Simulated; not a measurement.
Reaction (ligand exchange at a B–N bond): `B[N](C)[ZnH]` + `N=CO` → `BN=CO` + `C[NH][ZnH]`

Isolated molecules relaxed with PBE0-D4/def2-TZVP; ΔE leaves out vibrations. CBS: MP2 limit from def2 TZ/QZ plus the TZ coupled-cluster correction, frozen cores. This one scheme is used for every species. Functionals use def2-TZVPP. B3LYP here is the variant with VWN-RPA as its local correlation; programs differ in this. Scalar relativity is left out up to krypton. Each species was taken in one conformer, which may not be the lowest.

(1) Is it downhill or uphill in electronic energy at CCSD(T)/CBS, and by how much? (Best estimate.)

(2) What do these levels give: PBE-D4, PBE0-D4, B3LYP-D4, ωB97X-V, PBE, PBE0, SCS-MP2/def2-TZVPP, CCSD/def2-TZVPP, MP2/def2-QZVPP, SCS-MP2/def2-QZVPP, HF/CBS(def2), CCSD/CBS(def2)? (An estimate is asked.)

Largest T1 diagnostic among the species: 0.016.

Answers

(1) The calculation gave: Uphill: ΔE = +59.9 kJ/mol.

(2) The calculation gave: PBE-D4 44.9, PBE0-D4 50.8, B3LYP-D4 46.9, ωB97X-V 55.2, PBE 42.8, PBE0 49.0, SCS-MP2/def2-TZVPP 62.3, CCSD/def2-TZVPP 63.3, MP2/def2-QZVPP 59.6, SCS-MP2/def2-QZVPP 59.8, HF/CBS(def2) 58.6, CCSD/CBS(def2) 58.8 kJ/mol.

The D4 term adds +3.5 kJ/mol with B3LYP and +1.8 kJ/mol with PBE0; it sums over pairs of atoms, weighted by their polarisabilities, and B3LYP, whose exchange is more repulsive, gets the larger term. From PBE to PBE0 (25 % exact exchange), in def2-TZVPP and without D4, ΔE moves by +6.3 kJ/mol. In def2-TZVPP, CCSD(T) changes the Hartree–Fock value by +5.6 kJ/mol (the triples alone add +1.1 kJ/mol) and MP2 changes it by +3.4 kJ/mol.

Wall-clock times of runs on species here (6 to 10 atoms): PBE-D4/def2-TZVPP single point (4 runs), 0.9 to 3.1 s each on 2 to 4 threads; wB97X-V/def2-TZVPP single point (4 runs), 2.7 to 11 s each on 2 to 4 threads; MP2/def2-QZVPP single point, 22 s on 2 threads; CCSD(T)/def2-QZVPP single point, 9.2 min on 2 threads. They ran on various AMD EPYC, Arm Neoverse and Intel Xeon processors. The hosts were shared with other jobs. The program was a development build.
